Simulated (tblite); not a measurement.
Here is a computed GFN2-xTB geometry (Å):
```
C 
C   1  1.5204
C   2  1.5333  1  112.39
C   3  1.5458  2  110.24  1  -165.47
O   4  1.3317  3  115.32  2   -44.21
O   2  1.4484  1  107.51  3  -120.55
C   6  1.3400  2  115.09  1  -139.94
F   7  1.3391  6  109.17  2  -166.84
F   7  1.3619  6  112.55  2    75.51
H   1  1.0863  2  110.12  3  -176.94
H   1  1.0864  2  109.68  3    63.58
H   1  1.0861  2  109.89  3   -56.75
H   2  1.0962  1  110.01  3   121.84
H   3  1.0898  2  109.95  1   -45.59
H   3  1.0902  2  108.40  1    73.64
H   4  1.1122  3  109.80  2    82.46
H   4  1.1101  3  109.20  2  -164.84
H   7  1.1394  6  112.82  2   -45.48
```
Z-matrix in Å and degrees, rows numbered from 1.

Doublet state.

(1) Which heavy atoms are bonded, and with what formal order?

(2) Which species is it?

(3) Name the point group.

(4) Classify the heavy atoms.

(5) What is the arrangement about C3?

(6) What is the arrangement about C4?

## Answers

(1) C1–C2 (single); C2–C3 (single); C3–C4 (single); C4–O5 (single); C2–O6 (single); O6–C7 (single); C7–F8 (single); C7–F9 (single). Hydrogens: H10, H11, H12 on C1; H13 on C2; H14, H15 on C3; H16, H17 on C4; H18 on C7.

(2) `C[C@H](CC[O])OC(F)F`, C5H9F2O2.

(3) C1 (no symmetry element, even within 0.4 Å).

(4) C1: carbon bonded to C and 3 H; C2: carbon bonded to 2 C, O and H; C3: carbon bonded to 2 C and 2 H; C4: carbon bonded to C, O and 2 H; O5: oxygen bonded to C; O6: oxygen bonded to 2 C; C7: carbon bonded to 2 F, O and H; F8: fluorine bonded to C; F9: fluorine bonded to C.

(5) It has 4 neighbours (C2, C4, H14, H15) and is tetrahedral (angles from 108.4° to 110.4°).

(6) It has 4 neighbours (C3, O5, H16, H17) and is distorted tetrahedral (angles from 103.4° to 115.3°).

Run time: the GFN2-xTB geometry optimisation behind this (18 atoms in its input) took 1.8 s on one thread of AMD EPYC, with a peak memory of 0.18 GiB. The host was shared, so the time is rough.
